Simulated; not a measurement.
One change: `P[SiH]1CN1` becomes `[GeH3][SiH]1CN1`.

PBE0-D4/def2-TZVP geometries, multiplicity 1. Each molecule was computed in one conformer, which needn't be the lowest.

Scalar relativity is left out up to krypton.

```json
{"property": "LUMO energy (PBE0/def2-TZVPP) / eV", "`P[SiH]1CN1`": "-0.07"}
{"property": "LUMO energy (ωB97M-V/def2-TZVPP) / eV", "`P[SiH]1CN1`": "1.69"}
{"property": "LUMO energy (PBE/def2-TZVPP) / eV", "`P[SiH]1CN1`": "-0.90"}
{"property": "HOMO energy (ωB97M-V/def2-TZVPP) / eV", "`P[SiH]1CN1`": "-8.97"}
{"property": "HOMO–LUMO gap (PBE/def2-TZVPP) / eV", "`P[SiH]1CN1`": "4.59"}
{"property": "HOMO–LUMO gap (PBE0/def2-TZVPP) / eV", "`P[SiH]1CN1`": "6.67"}
```

Task: What does the change do to each property? (An estimate is asked.)

Result: Computed: 
```json
{"property": "LUMO energy (PBE0/def2-TZVPP) / eV", "`[GeH3][SiH]1CN1`": "-0.46", "shift": "-0.39"}
{"property": "LUMO energy (ωB97M-V/def2-TZVPP) / eV", "`[GeH3][SiH]1CN1`": "1.29", "shift": "-0.40"}
{"property": "LUMO energy (PBE/def2-TZVPP) / eV", "`[GeH3][SiH]1CN1`": "-1.26", "shift": "-0.36"}
{"property": "HOMO energy (ωB97M-V/def2-TZVPP) / eV", "`[GeH3][SiH]1CN1`": "-8.91", "shift": "0.06"}
{"property": "HOMO–LUMO gap (PBE/def2-TZVPP) / eV", "`[GeH3][SiH]1CN1`": "4.22", "shift": "-0.37"}
{"property": "HOMO–LUMO gap (PBE0/def2-TZVPP) / eV", "`[GeH3][SiH]1CN1`": "6.24", "shift": "-0.43"}
```

Positive LUMOs are unbound, so they and the gaps depend on the basis.

Wall times of runs on species here (10 to 11 atoms): PBE0-D4/def2-TZVPP single point (2 runs), 3.6 to 4.2 s each on 2 to 4 threads; B97M-V/def2-TZVPP single point, 14 s on 2 threads; PBE0-D4/def2-TZVP relaxation (2 runs), 45 to 56 s each on 2 to 4 threads; PBE0-D4/def2-TZVP vibrational analysis, 3.3 min on 2 threads. The processor was Arm Neoverse V1. The hosts were shared with other jobs. The program was a development build.
